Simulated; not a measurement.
Results of a calculation; reference values are marked as such.
Bh3+, 104 electrons, occupied as [Rn] 5f13 6d3 7p2 (not the ground configuration). Level of theory: scalar-relativistic Kohn-Sham, PBE, spin-polarised, spherical densities, finite nucleus; open shells are filled with parallel spins first (spin-orbit coupling, left out, can overturn this in heavy ions); Fermi nuclear charge, rms radius 5.97 fm (estimated from 0.836 A^(1/3) + 0.57 fm) (a radial shooting solver on a logarithmic mesh with Libxc functionals).

Radial electron density D(r) = 4 pi r^2 rho(r):

r (bohr),D(r) (e/bohr),spin D(r)
0.001025,52.80,-0.000235
0.0014,72.18,-0.000302
0.001928,96.14,-0.000358
0.002634,121.7,-0.000354
0.003599,145.5,-0.000200
0.004916,161.4,0.000280
0.00677,163.6,0.00142
0.009249,152.0,0.00360
0.01264,140.2,0.00728
0.01726,150.6,0.0128
0.02358,189.6,0.0208
0.03248,220.6,0.0367
0.04437,199.7,0.0743
0.06062,174.8,0.144
0.08281,207.5,0.200
0.114,203.5,0.236
0.1558,147.5,0.487
0.2128,164.8,0.671
0.2908,132.9,0.0940
0.4004,67.71,0.485
0.5471,65.36,1.70
0.7474,45.66,1.46
1.021,24.86,1.82
1.406,11.73,2.48
1.921,4.027,2.14
2.624,1.720,1.58
3.585,0.6927,0.690
4.937,0.1013,0.101
6.745,0.003684,0.00368

D(r) has 5 maxima, at r = 0.00600, 0.0335, 0.0964, 0.229, 0.526 bohr, and minima at 0.0134, 0.0597, 0.166, 0.448 bohr, inside which lie 1.79, 10.63, 30.32, 63.07 electrons.

Timing: the calculation behind this took 0.4 s (wall time) on one thread (processor not recorded).
